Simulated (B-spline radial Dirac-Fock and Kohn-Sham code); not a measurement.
# Bk: non-radiative channels of the 1s vacancy

System: the free berkelium atom, [Rn] 5f9 7s2.

The computed values come from a B-spline atomic structure program: a relativistic independent-particle model: LDA orbitals of the hole state, radiative multipoles to third order, Auger rates from the Coulomb interaction with a continuum orbital, Dirac-Fock energies. Kinetic energies are configuration averages from the vacuum level; the two-hole energies are estimated from single-hole states. The rates lack the Breit term, which in heavy atoms raises K-L1L1 and K-L1L2.

```csv
transition,kinetic energy (eV),width (meV),share (%)
K-L1L1,80672.5,241,10.6
K-L1L2,81570.7,399,17.6
K-L2L2,82354.1,22.6,1.0
K-L1L3,86555.5,184,8.1
K-L2L3,87381.3,394,17.4
K-L3L3,92356.2,116,5.1
K-L1M1,99599.2,99.8,4.4
K-L1M2,99984.5,94.4,4.2
K-L2M1,100480.9,66.3,2.9
K-L1M3,101169.8,46.5,2.1
K-L2M3,102057.3,84.3,3.7
K-L1N1,104470.6,27.0,1.2
K-L1N2,104653.3,25.6,1.1
K-L1N3,104975.2,12.7,0.6
K-L2N1,105363.2,16.9,0.7
K-L3M1,105424.7,29.1,1.3
K-L3M2,105816.1,70.7,3.1
K-L2N3,105869.1,22.1,1.0
K-L3M3,107005.2,49.9,2.2
K-L3M4,107611.7,12.7,0.6
K-L3N2,110485.2,18.0,0.8
K-L3N3,110807.9,13.1,0.6
K-M1M2,118759.7,15.9,0.7
K-M2M3,120323.1,15.4,0.7
```

The listed channels hold 92 % of the non-radiative rate. Summed by principal shells, of 2.26 eV in all: KLL 59.9 %, KLM 26.1 %, KLN 7.0 %, KMM 2.7 %, KLO 1.8 %, KMN 1.4 %.
